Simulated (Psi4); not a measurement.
Someone meant to run CCSD/STO-3G (Psi4) on C2F6, charge -1, doublet, at the geometry of the source list (a state made from the parent by changing its charge; the spin is typed, not shown lowest) (a gas-phase anion, which may not be bound at this level).

Psi4 was given this input:
```
memory 2 GB

molecule {
-1 2
F 
C  1 1.327605
F  8 1.327590 1 108.395814
F  2 1.327677 3 108.391287 1 117.449812
C  2 1.554513 3 110.532990 4 121.268181
F  5 1.327710 2 110.526563 3 59.996826
F  5 1.327631 6 108.391380 2 -121.276830
F  5 1.327588 7 108.395598 6 117.445441
}

set basis sto-3g
set reference uhf

energy('ccsd')
print_variables()
```

The log (banner, timings and long lists left out):

```
Traceback (most recent call last):
  File "psi4", line 375, in <module>
  File "<string>", line 15, in <module>
  File "site-packages/psi4/driver/molutil.py", line 288, in geometry

RuntimeError:
Fatal Error: Error finding defined anchor atom 8
The most recent 5 function calls were:

psi::PsiException::PsiException(std::__cxx11::basic_string<char, std::char_traits<char>, std::allocator<char> >, char const*, int)

Printing out the relevant lines from the Psithon --> Python processed input file:
    from psi4.driver.wrapper_database import database, db, DB_RGT, DB_RXN
    from psi4.driver.wrapper_autofrag import auto_fragments
    psi4_io = core.IOManager.shared_object()
    core.set_memory_bytes(2000000000)

--> geometry("""
    -1 2
    F
    C  1 1.327605
    F  8 1.327590 1 108.395814
    F  2 1.327677 3 108.391287 1 117.449812

!----------------------------------------------------------------------------------!
!                                                                                  !
! Fatal Error: Error finding defined anchor atom 8                                 !
! The most recent 5 function calls were:                                           !
! psi::PsiException::PsiException(std::__cxx11::basic_string<char,                 !
!     std::char_traits<char>, std::allocator<char> >, char const*, int)            !
!                                                                                  !
!----------------------------------------------------------------------------------!
```

What went wrong, and how is it mended?

Row 3 of the Z-matrix refers to an atom that comes later. The program stops before any SCF cycle: `Fatal Error: Error finding defined anchor atom 8`. Mend: refer to earlier atoms only.
```diff
 C  1 1.327605
-F  8 1.327590 1 108.395814
+F  2 1.327590 1 108.395814
 F  2 1.327677 3 108.391287 1 117.449812
```
The mended run converges to -662.78082 Eh.
